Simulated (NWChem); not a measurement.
System: CH7InO; SMILES of its parts O.[CH3][InH2]

Input file for NWChem:

```
start job
memory heap 200 mb stack 900 mb global 1100 mb
geometry units angstroms noautoz
  In    -0.389819     0.134430     0.003866
  H     -1.191440    -0.266422     1.509922
  H     -1.214513    -0.275397    -1.486620
  C      1.276714     1.522549    -0.004702
  H      0.907124     2.553160     0.114401
  H      1.835469     1.467022    -0.950258
  H      1.963148     1.311233     0.828591
  O      0.793637    -1.993230    -0.001289
  H      0.532967    -2.498587     0.778838
  H      0.491132    -2.515076    -0.755027
end
basis spherical
  * library def2-svp
end
ecp
  In library def2-ecp
end
dft
  xc xpbe96 cpbe96
  iterations 150
  mulliken
end
task dft energy
```

Structure relaxed at the PBE0/def2-SVP level. def2 effective core potentials on In; no spin-orbit coupling.

Problem. What results follow from this input? (PBE/def2-SVP with def2 effective core potentials on In.) Quantities: energy (Ha); highest occupied level (eV); orbital gap (eV); dipole (D).

Solution. energy (Ha): -307.40
highest occupied level (eV): -5.77
orbital gap (eV): 4.61
dipole (D): 3.39
